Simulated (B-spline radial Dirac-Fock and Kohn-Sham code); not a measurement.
**Ionisation of each subshell: Mt³⁸⁺**

System: Mt³⁸⁺, [Xe] 4f14 5d3 (predicted ground configuration); nuclear rms radius 6.0196 fm (A = 277).

Input of the calculation (task.json; shells as n, l, electrons):

```json
{"items": [{
  "Z": 109,
  "q": 38,
  "cfg": [[1, 0, 2], [2, 0, 2], [2, 1, 6], [3, 0, 2], [3, 1, 6], [3, 2, 10], [4, 0, 2], [4, 1, 6], [4, 2, 10], [4, 3, 14], [5, 0, 2], [5, 1, 6], [5, 2, 3]],
  "A": 277,
  "rrms": 6.0196,
  "do": ["binding"]
}]}
```

Run with: `python xray_run.py task.json out`

The computed values come from a radial B-spline solver: ΔSCF Dirac-Fock with Breit, self-energy and vacuum polarisation, finite nucleus, configuration average. Correlation and solid-state effects are left out. Energies are counted from the vacuum level.

All terms are in eV, carry their sign (relaxation lowers the binding energy) and add up to the binding energy; ⟨r⟩ is the mean radius of the orbital in the initial state.

```
subshell  −ε (Koopmans)  relaxation    Gaunt  retardation  self-energy  vacuum polarisation  binding energy  ⟨r⟩ (bohr)
      1s       180092.0     -106.26  -985.06        95.59      -714.35               237.26        178619.2       0.010
      2s        37355.8      -55.42  -134.41        11.45      -133.72                44.53         37088.2       0.042
   2p1/2        36306.3      -63.04  -221.19        16.67       -26.53                 9.98         36022.2       0.033
   2p3/2        27003.0      -52.06  -123.69        32.62       -12.04                -1.19         26846.6       0.046
      3s        10957.8      -25.69   -29.68         2.83       -31.11                10.75         10884.9       0.112
   3p1/2        10465.0      -27.78   -47.05         2.79        -7.04                 2.70         10388.6       0.104
   3p3/2         8207.0      -22.29   -25.90         7.15        -3.53                -0.39          8162.0       0.126
   3d3/2         7453.5      -26.40   -20.40         2.19         1.60                -0.43          7410.1       0.108
   3d5/2         7056.3      -24.78   -14.70         2.37         0.68                -0.39          7019.5       0.114
      4s         3998.2       -7.41    -8.28         0.84        -8.92                 3.11          3977.5       0.239
   4p1/2         3760.6       -7.79   -12.84         0.77        -1.87                 0.77          3739.6       0.235
   4p3/2         3107.8       -5.57    -6.62         1.99        -0.92                -0.14          3096.6       0.274
   4d3/2         2739.4       -6.20    -4.56         0.46         0.51                -0.15          2729.5       0.266
   4d5/2         2629.1       -5.63    -3.06         0.53         0.26                -0.13          2621.1       0.277
   4f5/2         2151.2       -6.87    -1.24         0.01         0.53                -0.11          2143.5       0.255
   4f7/2         2119.1       -6.55    -0.53         0.03         0.41                -0.11          2112.3       0.260
      5s         1845.0       -1.10    -2.78         0.29        -2.90                 1.02          1839.5       0.458
   5p1/2         1730.5       -1.16    -4.08         0.24        -0.59                 0.25          1725.2       0.462
   5p3/2         1517.5       -0.78    -2.16         0.69        -0.29                -0.05          1514.9       0.523
      5d         1334.1       -0.70    -1.13         0.19         0.12                -0.05          1332.5       0.551
```

For the deepest level, K (1s), the Breit terms make up -0.498 % of the binding energy, QED -0.267 % and orbital relaxation -0.059 %.

Spin-orbit splittings: 2p 9175.6 eV, 3p 2226.6 eV, 3d 390.6 eV, 4p 643.0 eV, 4d 108.4 eV, 4f 31.22 eV, 5p 210.3 eV.

Going to the tabulated ground configuration of the next ion removes an electron from O4,5 (5d), computed at 1332.5 eV. NIST lists 1352 ± 4 eV as the ionisation energy of this species (theoretical), +19.45 eV from the computed value. Where a p, d or f shell is open in either ion the computed value averages over both j values and all terms, while the table refers to the lowest levels; that difference holds spin-orbit splitting (largest in heavy or highly charged ions), term energies where several electrons share open shells, and correlation, and it can reach 10 % or more.
